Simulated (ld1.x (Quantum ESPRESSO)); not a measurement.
# Scattering properties, RRKJ potential for Th (Z = 90)

ld1.x (Quantum ESPRESSO) 7.5 input, shortened:

```
&input
   title='Th', zed=90., rel=1, dft='PZ', iswitch=3,
   config='[Rn] 5f0 6d2 7s2 7p0'
 /
 &inputp
   pseudotype=2, tm=.false., rho0=0.02, lloc=0,
   nlcc=.true., rcore=1.20
 /
4
7P  2  1   0.00   0.00  3.90  3.90  0.0
6D  3  2   2.00   0.00  4.20  4.20  0.0
5F  4  3   0.00   0.00  1.65  1.65  0.0
7S  1  0   2.00   0.00  2.80  2.80  0.0
 &test
   configts(1)='5f0 6d2 7s2 7p0'
 /
```

The phase is arctan(r·u′/u) with u = r·R(r), unwrapped; energies in Ry, scanned from -2 to 5 Ry. A pole is an energy at which the radial function vanishes at the test radius. The pseudo phase is shifted by a multiple of π to meet the all-electron one at the reference energy, and phase errors are pseudo minus all-electron; the curves can meet again beyond the range given. Levels narrower than the energy grid can be missing from the lists of poles.

| channel | radius (bohr) | reference energy (Ry) | poles, all-electron | poles, pseudo | unbroken range about the reference energy with phases within 0.05 rad | phase error 1 Ry above the reference energy (rad) |
| --- | --- | --- | --- | --- | --- | --- |
| s | 4.57 | -0.34 | 0.13, 3.08 | 0.09, 0.85, 3.75 | below 0.3 | -2.684 |
| p | 4.57 | -0.10 | -1.71, 0.87, 4.11 | 0.75, 3.52 | -1.7 to 1.0 | -0.041 |
| d | 4.57 | -0.24 | -0.07, 2.14 | -0.07, 2.40 | below 0.6 | +0.165 |
| f | 4.57 | -0.29 | -0.28, 1.49, 4.16 | -0.28, 1.93 | below 0.3 | +0.561 |

Phases in the s channel:

```json
{"E (Ry)": "-2.00", "all-electron": "1.392", "pseudo": "1.392"}
{"E (Ry)": "-1.76", "all-electron": "1.375", "pseudo": "1.375"}
{"E (Ry)": "-1.52", "all-electron": "1.352", "pseudo": "1.351"}
{"E (Ry)": "-1.28", "all-electron": "1.318", "pseudo": "1.317"}
{"E (Ry)": "-1.04", "all-electron": "1.262", "pseudo": "1.259"}
{"E (Ry)": "-0.80", "all-electron": "1.141", "pseudo": "1.137"}
{"E (Ry)": "-0.56", "all-electron": "0.703", "pseudo": "0.695"}
{"E (Ry)": "-0.32", "all-electron": "-0.971", "pseudo": "-0.971"}
{"E (Ry)": "-0.08", "all-electron": "-1.446", "pseudo": "-1.454"}
{"E (Ry)": "0.16", "all-electron": "-1.584", "pseudo": "-1.609"}
{"E (Ry)": "0.40", "all-electron": "-1.664", "pseudo": "-1.770"}
{"E (Ry)": "0.64", "all-electron": "-1.738", "pseudo": "-4.300"}
{"E (Ry)": "0.88", "all-electron": "-1.837", "pseudo": "-4.728"}
{"E (Ry)": "1.12", "all-electron": "-2.034", "pseudo": "-4.824"}
{"E (Ry)": "1.36", "all-electron": "-2.710", "pseudo": "-4.913"}
{"E (Ry)": "1.60", "all-electron": "-4.010", "pseudo": "-5.058"}
{"E (Ry)": "1.84", "all-electron": "-4.402", "pseudo": "-5.466"}
{"E (Ry)": "2.08", "all-electron": "-4.537", "pseudo": "-6.822"}
{"E (Ry)": "2.32", "all-electron": "-4.606", "pseudo": "-7.462"}
{"E (Ry)": "2.56", "all-electron": "-4.650", "pseudo": "-7.641"}
{"E (Ry)": "2.80", "all-electron": "-4.683", "pseudo": "-7.723"}
{"E (Ry)": "3.04", "all-electron": "-4.709", "pseudo": "-7.771"}
{"E (Ry)": "3.28", "all-electron": "-4.732", "pseudo": "-7.805"}
{"E (Ry)": "3.52", "all-electron": "-4.755", "pseudo": "-7.832"}
{"E (Ry)": "3.76", "all-electron": "-4.779", "pseudo": "-7.855"}
{"E (Ry)": "4.00", "all-electron": "-4.809", "pseudo": "-7.877"}
{"E (Ry)": "4.24", "all-electron": "-4.848", "pseudo": "-7.901"}
{"E (Ry)": "4.48", "all-electron": "-4.911", "pseudo": "-7.929"}
{"E (Ry)": "4.72", "all-electron": "-5.038", "pseudo": "-7.967"}
{"E (Ry)": "4.96", "all-electron": "-5.453", "pseudo": "-8.032"}
```

Time and hardware: the calculation behind this needed 3.4 s of wall time on one thread (processor not recorded).
